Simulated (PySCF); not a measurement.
Members of one series of related molecules.

All values: PBE0/pcSseg-1 (PySCF) at GFN2-xTB geometries, gas phase, one conformer each.

Question: Rank by the lowest Hirshfeld charge on any atom, highest value first.
A. `C[SiH2]N[SiH2]CCC#N`
B. `CCN([SiH3])[SiH2]CCC#N`
C. `C[Si@@H]1[C@H](CC#N)[SiH2]N1[SiH3]`

Answer: B (-0.258 e), A (-0.334 e), C (-0.355 e).

Question: Rank by the highest Hirshfeld charge on any atom, highest value first.
A. `C[SiH2]N([SiH3])[SiH2]CCC#N`
B. `C[Si@@H]1[C@H](CC#N)[SiH2]N1[SiH3]`
C. `[SiH2]1N([SiH2]C1)[SiH2]CCC#N`

Answer: B (+0.407 e), C (+0.386 e), A (+0.373 e).

Question: Rank by HOMO–LUMO gap, highest first.
A. `C[SiH2]N([SiH3])[SiH2]CCC#N`
B. `C[SiH2]N[SiH2]CCC#N`
C. `C[SiH2]N([SiH3])[SiH2]/C=C\C#N`
D. `N#CCC[SiH2]N1[SiH2]C[SiH2]1`

Answer: B (7.75 eV), A (7.55 eV), D (6.85 eV), C (5.42 eV).

All values together:

```json
{"SMILES": "C[SiH2]N([SiH3])[SiH2]CCC#N", "change": "parent", "formula": "C4H14N2Si3", "μ (D)": "4.27", "HOMO (eV)": "-7.67", "LUMO (eV)": "-0.12", "lowest IAO charge (e)": "-1.035 (N)", "highest IAO charge (e)": "+0.890 (Si)", "lowest Hirshfeld charge (e)": "-0.346 (N)", "highest Hirshfeld charge (e)": "+0.373 (Si)"}
{"SMILES": "C[Si@@H]1[C@H](CC#N)[SiH2]N1[SiH3]", "change": "ring closed by a new C-Si bond", "formula": "C4H12N2Si3", "μ (D)": "3.20", "HOMO (eV)": "-7.50", "LUMO (eV)": "-0.66", "lowest IAO charge (e)": "-1.030 (N)", "highest IAO charge (e)": "+1.027 (Si)", "lowest Hirshfeld charge (e)": "-0.355 (N)", "highest Hirshfeld charge (e)": "+0.407 (Si)"}
{"SMILES": "N#CCC[SiH2]N1[SiH2]C[SiH2]1", "change": "ring closed by a new Si-C bond", "formula": "C4H12N2Si3", "μ (D)": "4.46", "HOMO (eV)": "-7.54", "LUMO (eV)": "-0.69", "lowest IAO charge (e)": "-1.036 (N)", "highest IAO charge (e)": "+0.895 (Si)", "lowest Hirshfeld charge (e)": "-0.355 (N)", "highest Hirshfeld charge (e)": "+0.386 (Si)"}
{"SMILES": "CCN([SiH3])[SiH2]CCC#N", "change": "Si replaced by C", "formula": "C5H14N2Si2", "μ (D)": "4.78", "HOMO (eV)": "-7.23", "LUMO (eV)": "0.20", "lowest IAO charge (e)": "-0.773 (N)", "highest IAO charge (e)": "+0.872 (Si)", "lowest Hirshfeld charge (e)": "-0.258 (N)", "highest Hirshfeld charge (e)": "+0.371 (Si)"}
{"SMILES": "C[SiH2]N([SiH3])[SiH2]/C=C\\C#N", "change": "C-C bond made double", "formula": "C4H12N2Si3", "μ (D)": "3.37", "HOMO (eV)": "-7.50", "LUMO (eV)": "-2.08", "lowest IAO charge (e)": "-1.039 (N)", "highest IAO charge (e)": "+0.897 (Si)", "lowest Hirshfeld charge (e)": "-0.350 (N)", "highest Hirshfeld charge (e)": "+0.374 (Si)"}
{"SMILES": "C[SiH2]N[SiH2]CCC#N", "change": "terminal Si group replaced by H", "formula": "C4H12N2Si2", "μ (D)": "3.94", "HOMO (eV)": "-7.47", "LUMO (eV)": "0.28", "lowest IAO charge (e)": "-0.946 (N)", "highest IAO charge (e)": "+0.913 (Si)", "lowest Hirshfeld charge (e)": "-0.334 (N)", "highest Hirshfeld charge (e)": "+0.383 (Si)"}
```

Conformers: `[CH3:1][SiH2:2][N:3]([SiH3:4])[SiH2:5][CH2:6][CH2:7][C:8]#[N:9]` with C1–Si2–N3–Si4 -22°, Si2–N3–Si5–C6 -151°, N3–Si5–C6–C7 50°, Si5–C6–C7–C8 -178°; `[CH3:1][Si@@H:2]1[C@H:3]([CH2:4][C:5]#[N:6])[SiH2:7][N:8]1[SiH3:9]` with Si2–C3–C4–C5 66°; `[N:1]#[C:2][CH2:3][CH2:4][SiH2:5][N:6]1[SiH2:7][CH2:8][SiH2:9]1` with C2–C3–C4–Si5 178°, C3–C4–Si5–N6 179°, C4–Si5–N6–Si7 -8°; `[CH3:1][CH2:2][N:3]([SiH3:4])[SiH2:5][CH2:6][CH2:7][C:8]#[N:9]` with C1–C2–N3–Si4 83°, C2–N3–Si5–C6 -152°, N3–Si5–C6–C7 55°, Si5–C6–C7–C8 -177°; `[CH3:1][SiH2:2][N:3]([SiH3:4])[SiH2:5]/[CH:6]=[CH:7]\[C:8]#[N:9]` with C1–Si2–N3–Si4 178°, Si2–N3–Si5–C6 -171°, N3–Si5–C6–C7 -114°; `[CH3:1][SiH2:2][NH:3][SiH2:4][CH2:5][CH2:6][C:7]#[N:8]` with C1–Si2–N3–Si4 12°, Si2–N3–Si4–C5 175°, N3–Si4–C5–C6 178°, Si4–C5–C6–C7 179°.

Q: Give the shifts from the parent, `C[SiH2]N([SiH3])[SiH2]CCC#N`.

A: 
```json
{"SMILES": "C[Si@@H]1[C@H](CC#N)[SiH2]N1[SiH3]", "change in μ (D)": "-1.07", "change in HOMO (eV)": "+0.17", "change in LUMO (eV)": "-0.54"}
{"SMILES": "N#CCC[SiH2]N1[SiH2]C[SiH2]1", "change in μ (D)": "+0.19", "change in HOMO (eV)": "+0.13", "change in LUMO (eV)": "-0.57"}
{"SMILES": "CCN([SiH3])[SiH2]CCC#N", "change in μ (D)": "+0.51", "change in HOMO (eV)": "+0.44", "change in LUMO (eV)": "+0.32"}
{"SMILES": "C[SiH2]N([SiH3])[SiH2]/C=C\\C#N", "change in μ (D)": "-0.90", "change in HOMO (eV)": "+0.17", "change in LUMO (eV)": "-1.96"}
{"SMILES": "C[SiH2]N[SiH2]CCC#N", "change in μ (D)": "-0.33", "change in HOMO (eV)": "+0.20", "change in LUMO (eV)": "+0.40"}
```

Run times: 6 timed runs behind this (PBE0/pcSseg-1 NMR shielding; inputs of 20 to 23 atoms) took 62 s to 1.9 min of wall time each (median 73 s), on one thread of Intel Xeon. The hosts were shared with other jobs.
